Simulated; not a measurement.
Reactions of `[BH2][AlH][CH3]`.

Isolated molecules relaxed with PBE0-D4/def2-TZVP; ΔE leaves out vibrations. CBS: MP2 limit from def2 TZ/QZ plus the TZ coupled-cluster correction, frozen cores. This one scheme is used for every species. Double bonds are as drawn, so ΔE can hold a change between cis and trans. For Br, Ga outer-core shells are correlated without core-valence functions, which leaves a few kJ/mol of doubt a bond. Scalar relativity is left out up to krypton. One conformer a species, not always the lowest.

```
                                                                             reaction  HF/CBS(def2) (kJ/mol)
                                 `[BH2][AlH][CH3]` + `BC=O` → `[BH2][AlH2]` + `CBC=O`                    -32
`[BH2][AlH][CH3]` + `[SiH3][SiH2]N[SiH2]Cl` → `[BH2][AlH][SiH3]` + `C[SiH2]N[SiH2]Cl`                    -26
    `[BH2][AlH][CH3]` + `C[SiH2]N(C)[SiH3]` → `BN([SiH3])[SiH2]C` + `[CH3][AlH][CH3]`                   -236
                                 `[BH2][AlH][CH3]` + `OCBF` → `COCBF` + `[BH2][AlH2]`                     73
                    `[BH2][AlH][CH3]` + `COCC(=N)O` → `[BH2][AlH][CH2]OC` + `CC(=N)O`                     64
                      `[BH2][AlH][CH3]` + `FC/C=C/Br` → `B/C=C/CF` + `[CH3][AlH][Br]`                   -310
                             `[BH2][AlH][CH3]` + `C=CCC` → `CC[BH][AlH][CH3]` + `C=C`                    -11
          `[BH2][AlH][CH3]` + `C=[C](C)[AlH2]` → `C=[C](C)[AlH][CH3]` + `[BH2][AlH2]`                     -1
`[BH2][AlH][CH3]` + `O=C[SiH2][SiH2][AlH2]` → `[CH3][AlH][SiH2][AlH2]` + `B[SiH2]C=O`                    -17
`[BH2][AlH][CH3]` + `[NH2][GaH][O][SiH3]` → `[BH2][AlH][O][SiH3]` + `[CH3][GaH][NH2]`                    -77
```

Task: Give the CCSD(T)/CBS values in the same order. (Estimate.)

Result: the program gave: -11, -18, -246, 91, 33, -292, -22, -2, -19, -80 kJ/mol.

Largest T1 diagnostic: 0.021, for `BC=O`.

Wall-clock times of runs on species here (6 to 16 atoms): PBE0-D4/def2-TZVP relaxation (29 runs), 2.9 s to 2.9 min each on 2 to 4 threads, plus one NVIDIA H100 GPU for 2 of the runs; PBE0-D4/def2-TZVP vibrational analysis (22 runs), 12 s to 6.3 min each on 2 to 4 threads, plus one NVIDIA H100 GPU for 2 of the runs. They ran on various AMD EPYC, Arm Neoverse and Intel Xeon processors (where recorded). Some hosts and some GPUs were shared, and the program was a development build.
